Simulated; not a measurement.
Reactions of CH7ClO3Si2, SMILES `C[SiH](O)O[SiH](O)Cl`.

Gas-phase electronic energies from the program, PBE0-D4/def2-TZVP geometries. CBS: MP2 limit from def2 TZ/QZ plus the TZ coupled-cluster correction, frozen cores. This one scheme is used for every species. DFT in def2-TZVPP. B3LYP here is the variant with VWN-RPA as its local correlation; programs differ in this. For Br, Ge outer-core shells are correlated without core-valence functions, which leaves a few kJ/mol of doubt a bond. Scalar relativity is left out up to krypton. Each species was taken in one conformer, which may not be the lowest.

| reaction | B3LYP-D4 (kJ/mol) | MP2/CBS(def2) (kJ/mol) | PBE-D4 (kJ/mol) | r2SCAN-D4 (kJ/mol) | CCSD(T)/CBS(def2) (kJ/mol) |
| --- | --- | --- | --- | --- | --- |
| `C[Si@@H](O)O[Si@H](O)Cl` + HCl → `O[SiH](Cl)Cl` + `C[SiH](O)O` | 38 | 31 | 25 | 33 | 36 |
| `C[Si@@H](O)O[Si@H](O)Cl` + `[OH][GeH2][GeH3]` → `C[SiH](O)[GeH2][OH]` + `O[SiH](Cl)[O][GeH3]` | 124 | 125 | 118 | 127 | 124 |
| `C[Si@@H](O)O[Si@H](O)Cl` + `O[SiH](O)Br` → `C[SiH](O)Br` + `O[SiH](O)O[SiH](O)Cl` | -4 | -5 | -2 | -2 | -5 |
| `C[Si@@H](O)O[Si@H](O)Cl` + `C[O][GeH2][OH]` → `C[SiH](O)[O][GeH2][OH]` + `CO[SiH](O)Cl` | -4 | -4 | -3 | -3 | -4 |
| `C[Si@@H](O)O[Si@H](O)Cl` + `C[SiH2]O` → `C[SiH](O)[SiH2]O` + `CO[SiH](O)Cl` | 247 | 269 | 227 | 253 | 257 |
| `C[Si@@H](O)O[Si@H](O)Cl` + `[OH][GeH2][SiH](O)F` → `O[Si@H](Cl)[Si@@H](O)F` + `C[SiH](O)[O][GeH2][OH]` | 92 | 95 | 84 | 92 | 93 |
| `C[Si@@H](O)O[Si@H](O)Cl` + `[NH2][GeH2][OH]` → `N[SiH](O)Cl` + `C[SiH](O)[O][GeH2][OH]` | 14 | 15 | 12 | 14 | 16 |
| `C[Si@@H](O)O[Si@H](O)Cl` + `C=C` → `C=C[SiH](O)Cl` + `C[SiH](O)O` | 133 | 130 | 118 | 131 | 131 |
| `C[Si@@H](O)O[Si@H](O)Cl` + `O[SiH](O)[O][GeH3]` → `O[SiH](Cl)[O][GeH3]` + `C[SiH](O)O[SiH](O)O` | -4 | -4 | -2 | -3 | -4 |
| `C[Si@@H](O)O[Si@H](O)Cl` + `O[SiH](O)CCl` → `O[SiH](Cl)CCl` + `C[SiH](O)O[SiH](O)O` | -4 | -5 | -4 | -4 | -5 |

Largest T1 diagnostic: 0.012, for `[OH][GeH2][SiH](O)F`.

Wall-clock times of runs on species here (2 to 15 atoms): PBE-D4/def2-TZVPP single point (25 runs), 0.25 to 12 s each on 2 to 4 threads, plus one NVIDIA H100 GPU for 5 of the runs; PBE0-D4/def2-TZVP vibrational analysis (13 runs), 1.5 s to 3.6 min each on 2 to 4 threads. They ran on various AMD EPYC and Arm Neoverse processors (where recorded). Some hosts and some GPUs were shared with other jobs. The program was a development build.
